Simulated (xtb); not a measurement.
xtb was given this input for the GeTe molecule in a triplet state, which is an excited state (the ground state is a singlet):
```
$ xtb mol.xyz --gfn 2 --uhf 2 --opt vtight --json

# file mol.xyz
2

Ge     1.19047168     0.02743444     0.02881698
Te    -1.17738017    -0.00075439    -0.01684682
```

What total energy at the end of the optimisation does GFN2-xTB (xtb) give?

-4.9511 Eh

What dipole moment does GFN2-xTB give?

0.75 D
